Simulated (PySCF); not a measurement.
C₃H₉Ge, charge +3, singlet, at a GFN2-xTB geometry of the parent state (a state made from the parent by changing its charge); DF-CAMB3LYP/6-31G** (PySCF).

The PySCF input:
```python
from pyscf import gto, scf, dft

mol = gto.Mole()
mol.atom = '''
    C     2.24179960    0.95467985   -0.30867039
    C     1.59912706   -0.22662882    0.25093381
    C     0.60594374   -0.20521044    1.20547533
    Ge   -1.02886502   -0.15190208   -0.23707568
    H     3.30600160    0.91695911   -0.05305008
    H     1.82214256    1.88668458    0.06494793
    H     2.22196757    0.92946703   -1.40174215
    H     1.93871457   -1.18624272   -0.12979799
    H     0.38988272   -1.11917883    1.75162660
    H     0.44296562    0.71536734    1.76117375
    H    -0.86239139   -1.33011980   -1.14172615
    H    -0.87414516    1.17737129   -0.90595940
    H    -2.14267976   -0.26648479    0.75451655
'''
mol.basis = '6-31g**'
mol.charge = 3
mol.verbose = 4
mol.build()

mf = dft.RKS(mol)
mf.xc = 'camb3lyp'
mf = mf.density_fit(auxbasis='def2-universal-jkfit')
mf.kernel()
mf.analyze()
```

It wrote (shortened):

```
PySCF version 2.14.0

[INPUT] verbose = 4
[INPUT] num. atoms = 13
[INPUT] num. electrons = 56
[INPUT] charge = 3
[INPUT] spin (= nelec alpha-beta = 2S) = 0
[INPUT] symmetry False subgroup None
[INPUT] Mole.unit = angstrom
[INPUT] Symbol           X                Y                Z      unit          X                Y                Z       unit  Magmom
[...]
nuclear repulsion = 262.18696576661
number of shells = 57
number of NR pGTOs = 239
number of NR cGTOs = 119
basis = 6-31g**
ecp = {}

******** <class 'pyscf.df.df_jk.DFRKS'> ********
method = DFRKS
initial guess = minao
damping factor = 0
level_shift factor = 0
DIIS = <class 'pyscf.scf.diis.CDIIS'>
diis_start_cycle = 1
diis_space = 8
diis_damp = 0
SCF conv_tol = 1e-09
SCF conv_tol_grad = None
SCF max_cycles = 50
direct_scf = False
XC library pyscf.dft.libxc version 7.1.2
    S. Lehtola, C. Steigemann, M. J. T. Oliveira, and M. A. L. Marques,  SoftwareX 7, 1–5 (2018)
XC functionals = camb3lyp
    T. Yanai, D. P. Tew, and N. C. Handy,  Chem. Phys. Lett. 393, 51 (2004)
radial grids:
    Treutler-Ahlrichs [JCP 102, 346 (1995); DOI:10.1063/1.469408] (M4) radial grids

becke partition: Becke, JCP 88, 2547 (1988); DOI:10.1063/1.454033
pruning grids: <function nwchem_prune>
grids dens level: 3
symmetrized grids: False
atomic radii adjust function: <function treutler_atomic_radii_adjust>
small_rho_cutoff = 0
Set gradient conv threshold to 3.16228e-05
Initial guess from minao.
tot grids = 151272
******** <class 'pyscf.df.df.DF'> ********
auxbasis = def2-universal-jkfit
Create RSH-DF object <pyscf.df.df.DF object> for omega=0.33
******** <class 'pyscf.df.df.DF'> ********
auxbasis = auxmol.basis = def2-universal-jkfit
init E= -2196.07017863913
[...]
cycle= 1 E= -2194.46322819251  delta_E= 1.61  |g|= 0.898  |ddm|= 2.95
[...]
cycle= 2 E= -2194.21700946752  delta_E= 0.246  |g|= 1.37  |ddm|= 2.09
[...]
cycle= 3 E= -2194.69714497995  delta_E= -0.48  |g|= 0.261  |ddm|=  1.2
[...]
cycle= 4 E= -2194.71259533806  delta_E= -0.0155  |g|= 0.0911  |ddm|= 0.253
[...]
cycle= 5 E= -2194.71444422117  delta_E= -0.00185  |g|= 0.0182  |ddm|= 0.077
[...]
cycle= 6 E= -2194.71474982736  delta_E= -0.000306  |g|= 0.00924  |ddm|= 0.0385
[...]
cycle= 7 E= -2194.71502613016  delta_E= -0.000276  |g|= 0.00905  |ddm|= 0.037
[...]
cycle= 8 E= -2194.71510764193  delta_E= -8.15e-05  |g|= 0.00913  |ddm|= 0.0104
[...]
cycle= 9 E= -2194.7142327105  delta_E= 0.000875  |g|= 0.00807  |ddm|= 0.132
[...]
cycle= 10 E= -2194.71378278173  delta_E= 0.00045  |g|= 0.0114  |ddm|= 0.13
[...]
cycle= 11 E= -2194.71358328336  delta_E= 0.000199  |g|= 0.0222  |ddm|= 0.0401
[...]
cycle= 12 E= -2194.71369418765  delta_E= -0.000111  |g|= 0.0172  |ddm|= 0.0332
[...]
cycle= 13 E= -2194.71382662388  delta_E= -0.000132  |g|= 0.00485  |ddm|= 0.0274
[...]
cycle= 14 E= -2194.71384032775  delta_E= -1.37e-05  |g|= 0.00139  |ddm|= 0.0155
[...]
cycle= 15 E= -2194.71384441419  delta_E= -4.09e-06  |g|= 0.000539  |ddm|= 0.0104
[...]
cycle= 16 E= -2194.71384505835  delta_E= -6.44e-07  |g|= 0.00062  |ddm|= 0.00467
[...]
cycle= 17 E= -2194.7138452967  delta_E= -2.38e-07  |g|= 0.000196  |ddm|= 0.00175
[...]
cycle= 18 E= -2194.71384534766  delta_E= -5.1e-08  |g|= 6.96e-05  |ddm|= 0.000742
[...]
cycle= 19 E= -2194.71384535487  delta_E= -7.22e-09  |g|= 3.71e-05  |ddm|= 0.00102
[...]
cycle= 20 E= -2194.71384536007  delta_E= -5.2e-09  |g|= 1.75e-05  |ddm|= 0.000222
[...]
cycle= 21 E= -2194.71384536144  delta_E= -1.37e-09  |g|= 1.27e-05  |ddm|= 9.62e-05
[...]
cycle= 22 E= -2194.71384536223  delta_E= -7.92e-10  |g|= 8.5e-06  |ddm|= 0.000114
[...]
Extra cycle  E= -2194.71384536245  delta_E= -2.2e-10  |g|= 7.07e-06  |ddm|= 3e-05
converged SCF energy = -2194.71384536245
**** SCF Summaries ****
Total Energy =                       -2194.713845362450684
Nuclear Repulsion Energy =             262.186965766609660
One-electron Energy =                -3534.448515419301202
Two-electron Energy =                 1077.547704290240745
Two-electron Coulomb Energy =         1175.241641793600820
DFT Exchange-Correlation Energy =      -97.693937503360047
HOMO-LUMO gap [eV] =                     2.619673646229612
**** MO energy ****
[...]
 ** Mulliken pop on meta-lowdin orthogonal AOs  **
 ** Mulliken pop  **
 ** Mulliken atomic charges  **
charge of    0C =     -0.23294
charge of    1C =      0.24996
charge of    2C =      0.09185
charge of    3Ge =      0.65381
charge of    4H =      0.35954
charge of    5H =      0.22669
charge of    6H =      0.35650
charge of    7H =      0.26298
charge of    8H =      0.29402
charge of    9H =      0.27891
charge of   10H =      0.12021
charge of   11H =      0.10724
charge of   12H =      0.23125

WARN: System has nonzero charge 3; the dipole moment is origin-dependent.
Location of origin: [0. 0. 0.]

Dipole moment(X, Y, Z, Debye):  7.74944,  0.92382,  2.40558
```
